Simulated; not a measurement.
Ca IV, configuration [Ne] 3s1.5 3p5 4p0.5 (fractional occupations, a model configuration). All-electron calculation, Dirac Kohn-Sham, PBE, spin-unpolarised, spherical densities, point nucleus; open shells are shared between the two j in proportion to 2j + 1. Program: a radial shooting solver on a logarithmic mesh with Libxc functionals.

Normalised radial functions P(r) = r R(r) (large component), r in bohr:

r	3s1/2	3d3/2	3d5/2
0.002508	0.0468	0.0000	0.0000
0.003712	0.0673	0.0000	0.0000
0.005538	0.0962	0.0000	0.0000
0.008196	0.1342	0.0000	0.0000
0.01223	0.1830	0.0001	0.0001
0.01809	0.2373	0.0003	0.0002
0.02678	0.2868	0.0008	0.0007
0.03995	0.3071	0.0023	0.0023
0.05912	0.2568	0.0067	0.0066
0.0875	0.0931	0.0183	0.0181
0.1305	-0.1945	0.0477	0.0473
0.1932	-0.4824	0.1118	0.1112
0.2882	-0.5204	0.2378	0.2368
0.4265	-0.0883	0.4327	0.4315
0.6312	0.6356	0.6647	0.6635
0.9416	1.0609	0.8330	0.8324
1.394	0.7999	0.7802	0.7804
2.062	0.2949	0.5069	0.5076
3.077	0.0433	0.1976	0.1982
4.553	0.0019	0.0375	0.0377
6.793	0.0000	0.0022	0.0022
10.05	0.0000	0.0000	0.0000

3s1/2: eigenvalue -83.822 eV, 2 radial nodes at r = 0.101, 0.449 bohr, <r> = 1.11 bohr, 90 % of the charge inside 1.65 bohr. 3d3/2 (empty): eigenvalue -34.761 eV, 0 radial nodes, <r> = 1.38 bohr, 90 % of the charge inside 2.24 bohr. 3d5/2 (empty): eigenvalue -34.724 eV, 0 radial nodes, <r> = 1.38 bohr, 90 % of the charge inside 2.24 bohr.

Run time: the calculation behind this took 0.15 s on one thread (processor not recorded).
